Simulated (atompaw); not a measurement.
Building the PAW (atompaw) potential for S (Z = 16) (PBEsol, non-relativistic).

| Property | Result |
| --- | --- |
| Element | sulfur |
| Generator | atompaw 4.2.0.5 |
| Type | PAW |
| Functional | PBEsol |
| Relativity | non-relativistic |
| Frozen core | [Ne] |
| Valence charge | 6 |
| Reference configuration | 3s2 3p4 |
| Partial waves | 3s (bound): rc 1.55 bohr; 3s channel at 0.35 Ry: rc 1.55 bohr; 3p (bound): rc 1.50 bohr; 3p channel at 2.35 Ry: rc 1.50 bohr |
| Local potential | bessel scheme, radius 1.40 bohr |
| Core correction | smooth core density matched at 0.85 bohr |
| Augmentation charge | besselshape compensation charge, radius 1.40 bohr; PAW radius 1.55 bohr; waves and projectors: custom rrkj vanderbiltortho |

All-electron outer shells of the reference configuration (PBEsol, non-relativistic, ld1.x):

```csv
shell,level (eV),outermost node (bohr),outermost maximum (bohr)
2p,-156.30,–,0.33
3s,-17.08,0.60,1.42
3p,-6.99,0.58,1.61
```

**Question.** Estimate the cutoffs (Ry, on a coarse ladder) from which the occupation-weighted sum of valence levels, in a spherical-Bessel basis at the reference potential, stays within 10 and 1 mRy of its value at 400 Ry.

**Answer.** 18 Ry and 35 Ry.

**Question.** What does a ghost test show?

**Answer.** No extra level below or beside the all-electron valence levels (s, p, d, f tested).

**Question.** Is the overlap operator S = 1 + Σ q|β⟩⟨β| positive definite (Bessel basis up to 400 Ry)?

**Answer.** Yes: its lowest eigenvalue is 0.45 (s channel).

**Question.** Which valence shell sets the plane-wave cutoff?

**Answer.** 3p: its level needs 21 Ry to come within 1 mRy, against 15 Ry for 3s.

Timing: the atompaw run behind this needed 0.27 s on one thread (processor not recorded).
